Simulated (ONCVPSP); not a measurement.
# Transferability test, ONCV potential for Fe (Z = 26)

```json
{
  "Element": "Fe (Z = 26)",
  "Generator": "ONCVPSP 4.0.1",
  "Type": "optimised norm-conserving Vanderbilt (ONCV)",
  "Functional": "LDA (Perdew-Wang 92)",
  "Relativity": "scalar-relativistic",
  "Frozen core": "[Ne]",
  "Valence charge": "16",
  "Reference configuration": "3s2 3p6 3d6 4s2",
  "Partial waves": "3s+4s: rc 1.40 bohr, ncon 3, nbas 7, qcut 9.7 1/bohr, 2 projectors; 3p: rc 1.10 bohr, ncon 3, nbas 7, qcut 14.8 1/bohr, 2 projectors, debl 0.7 Ha; 3d: rc 1.10 bohr, ncon 5, nbas 10, qcut 11.4 1/bohr, 2 projectors, debl 1 Ha",
  "Local potential": "polynomial inside 0.70 bohr (lpopt 5, dvloc0 4 Ha)",
  "Core correction": "Teter function fitted to the true core (icmod 2), fcfact 0.45"
}
```

In the p channel the program set the typed energies aside and used -2.202, 0.250 Ha.

Energies are relative to the spin-unpolarised reference configuration 3s2 3p6 3d6 4s2; without spin polarisation the order of configurations can differ from experiment.

```json
{"valence configuration": "3s2 3p6 3d6 4s1", "charge": "+1", "ΔE all-electron (eV)": "8.974", "error AE − PS (meV)": "-0.3"}
{"valence configuration": "3s2 3p6 3d6 4s0", "charge": "+2", "ΔE all-electron (eV)": "25.459", "error AE − PS (meV)": "+0.2"}
{"valence configuration": "3s2 3p6 3d5 4s0", "charge": "+3", "ΔE all-electron (eV)": "59.993", "error AE − PS (meV)": "-3.2"}
{"valence configuration": "3s2 3p6 3d6 4s0 4p1", "charge": "+1", "ΔE all-electron (eV)": "14.107", "error AE − PS (meV)": "-0.4"}
```

Levels in the configuration 3s2 3p6 3d6 4s1:

| level | all-electron (eV) | pseudo (eV) |
| --- | --- | --- |
| 3s | -102.120 | -102.119 |
| 3p | -68.545 | -68.543 |
| 3d | -16.274 | -16.277 |
| 4s | -12.627 | -12.626 |

Cost: the ONCVPSP run behind this took 4.7 s of wall time on one thread (processor not recorded).
